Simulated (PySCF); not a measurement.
Species: C6H7F3.
Atom-mapped SMILES: `[CH2:1]=[C:2]=[CH:3][CH2:4][CH2:5][C:6]([F:7])([F:8])[F:9]` (hydrogens: H10, H11 on C1; H12 on C3; H13, H14 on C4; H15, H16 on C5)

Cartesian coordinates in Å at the GFN2-xTB level; atoms count from 1:
```
atom  x, y, z in Å
C1    -0.2262   -3.4194   -0.4535
C2    -0.5973   -2.1811   -0.4885
C3    -0.9527   -0.9345   -0.5322
C4     0.0206    0.2116   -0.5679
C5    -0.1436    1.0953    0.6739
C6     0.8186    2.2628    0.6400
F7     2.1006    1.8729    0.5755
F8     0.6139    3.0686   -0.4140
F9     0.7125    3.0369    1.7335
H10   -0.0679   -3.9383    0.4783
H11   -0.0674   -3.9898   -1.3546
H12   -2.0017   -0.6674   -0.5394
H13    1.0409   -0.1729   -0.6130
H14   -0.1622    0.8147   -1.4618
H15   -1.1552    1.5024    0.7304
H16    0.0596    0.5244    1.5819
```

A PySCF run (density fitting, gas phase, GFN2-xTB geometry) gave HOMO -7.62 eV, LUMO -0.25 eV, dipole 2.40 D.

Problem. Which of these levels was it?
A. wB97X/pcseg-1
B. PBE0/6-31++G**
C. PBE0/pcSseg-1

Solution. B. It is PBE0/6-31++G**. All candidates on this geometry:

| level and settings | kind | basis functions | SCF cycles | E (Eh) | HOMO (eV) | LUMO (eV) | dipole (D) |
| --- | --- | --- | --- | --- | --- | --- | --- |
| PBE0/6-31++G**, level shift 0.3 Eh | global hybrid | 204 | 13 | -531.8006 | -7.62 | -0.25 | 2.40 |
| PBE0/pcSseg-1, grid level 4 | global hybrid | 188 | 13 | -531.7256 | -7.66 | 0.11 | 2.26 |
| wB97X/pcseg-1 | range-separated hybrid | 161 | 12 | -532.1060 | -10.03 | 2.29 | 2.34 |

The nearest other candidate, by the summed differences of HOMO and LUMO, is PBE0/pcSseg-1: its HOMO differs by -0.04 eV and its LUMO by +0.36 eV. Cycle counts include a coarse-grid stage where the run had one. All basis functions are spherical, in the Pople sets too.

Wall time of the runs with 16 atoms in the input: wB97X/pcseg-1 NMR shielding, 19 s; PBE0/pcSseg-1 NMR shielding, 37 s; PBE0/6-31++G** indirect spin-spin coupling, 40 s. They ran on one thread (processor not recorded). This isn't a like-for-like benchmark.
